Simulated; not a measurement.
`N#[C][Ge]([C]#N)([C]#N)[C]#N` + `O=CO` → `N#COC=O` + `N#[C][GeH]([C]#N)[C]#N` at 700 K and 1 bar (substitution at a C–Ge bond).

Isolated molecules relaxed with PBE0-D4/def2-TZVP; ΔE leaves out vibrations. CCSD(T)/CBS adds triple-zeta CCSD(T) − MP2 to the extrapolated MP2 energy (def2 sets, frozen cores). This one scheme is used for every species. For Ge outer-core shells are correlated without core-valence functions, which leaves a few kJ/mol of doubt a bond. Scalar relativity is left out up to krypton. Each species was taken in one conformer, which may not be the lowest.

| species | CCSD(T)/CBS energy (Eh) | H − E (kJ/mol) | S (J/(mol·K)) |
| --- | --- | --- | --- |
| `N#[C][Ge]([C]#N)([C]#N)[C]#N` | -2447.04951 | 183.5 | 548.1 |
| `O=CO` | -189.60296 | 123.9 | 296.8 |
| `N#COC=O` | -281.69242 | 132.9 | 361.4 |
| `N#[C][GeH]([C]#N)[C]#N` | -2354.91840 | 166.3 | 489.3 |

H − E and S are ideal-gas, rigid-rotor, harmonic terms from PBE0-D4/def2-TZVP, for one conformer and one mirror image of each species. 1 Eh = 2625.50 kJ/mol, R = 8.31446 J/(mol·K).

Question: By hand: ΔE, ΔH, ΔS and ΔG.

Answer: ΔE = (-281.69242) + (-2354.91840) − (-2447.04951) − (-189.60296) = 0.04165 Eh = 109.4 kJ/mol. Δ(H − E) = 132.9 + 166.3 − 183.5 − 123.9 = -8.2, so ΔH = 101.2 kJ/mol. ΔS = 361.4 + 489.3 − 548.1 − 296.8 = 5.8 J/(mol·K). ΔG = 101.2 − 700 × (5.8)/1000 = 97.1 kJ/mol.

Question: By hand: the equilibrium constant, and the temperature at which ΔG would vanish if ΔH and ΔS stayed fixed.

Answer: log₁₀ K = −ΔG/(RT ln 10) = -7.2. ΔG = 0 at ΔH/ΔS = 17448 K, far beyond where these terms or the molecules hold.

The number of gas molecules stays the same, so ΔS is small and ΔH decides. A doubt of 5 kJ/mol in ΔE shifts log₁₀ K by 0.4 here. Other conformers and mirror images would add mixing entropy, several J/(mol·K) or more a flexible species. These are equilibria of isolated gas molecules and say nothing of rates. Largest T1 diagnostic: 0.017 (customary marks: 0.02 for closed shells, 0.045 for open ones).

Wall-clock times of runs on species here (5 to 9 atoms): PBE0-D4/def2-TZVP relaxation (4 runs), 11 to 23 s each on 2 to 4 threads, plus one NVIDIA H100 GPU for one of the runs; PBE0-D4/def2-TZVP vibrational analysis (4 runs), 51 s to 2.7 min each on 2 to 4 threads, plus one NVIDIA H100 GPU for one of the runs. They ran on various AMD EPYC and Arm Neoverse processors. The hosts and some GPUs were shared, and the program was a development build.
